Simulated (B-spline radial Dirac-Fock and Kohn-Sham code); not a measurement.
**Hs: non-radiative channels of the 1s vacancy**

System: the Hs atom, [Rn] 5f14 6d6 7s2 (predicted ground configuration).

Level of theory: one-electron (LDA, Dirac) transition rates at Dirac-Fock energies; a radial finite-basis atomic code. Kinetic energies are configuration averages from the vacuum level; the two-hole energies are estimated from single-hole states. The rates lack the Breit term, which in heavy atoms raises K-L1L1 and K-L1L2.

| transition | kinetic energy (eV) | width (meV) | share (%) |
| --- | --- | --- | --- |
| K-L1L1 | 103069.7 | 370 | 12.4 |
| K-L1L2 | 104121.7 | 685 | 22.9 |
| K-L1L3 | 112923.3 | 200 | 6.7 |
| K-L2L3 | 113897.6 | 399 | 13.4 |
| K-L3L3 | 122676.2 | 94.5 | 3.2 |
| K-L1M1 | 128805.3 | 155 | 5.2 |
| K-L1M2 | 129268.0 | 164 | 5.5 |
| K-L2M1 | 129843.3 | 115 | 3.9 |
| K-L1M3 | 131410.9 | 53.3 | 1.8 |
| K-L2M3 | 132457.7 | 91.3 | 3.1 |
| K-L1N1 | 135559.1 | 43.5 | 1.5 |
| K-L1N2 | 135787.2 | 46.3 | 1.6 |
| K-L2N1 | 136612.0 | 30.4 | 1.0 |
| K-L3M1 | 138575.2 | 31.2 | 1.0 |
| K-L3M2 | 139047.3 | 71.1 | 2.4 |
| K-L3M3 | 141192.1 | 43.0 | 1.4 |

The listed channels hold 87 % of the non-radiative rate. Summed by principal shells, of 2.99 eV in all: KLL 59.4 %, KLM 25.9 %, KLN 7.2 %, KMM 2.7 %, KLO 2.0 %, KMN 1.5 %.

Values without a named source are computed, but for edge energies of neutral atoms, which are taken from tables.
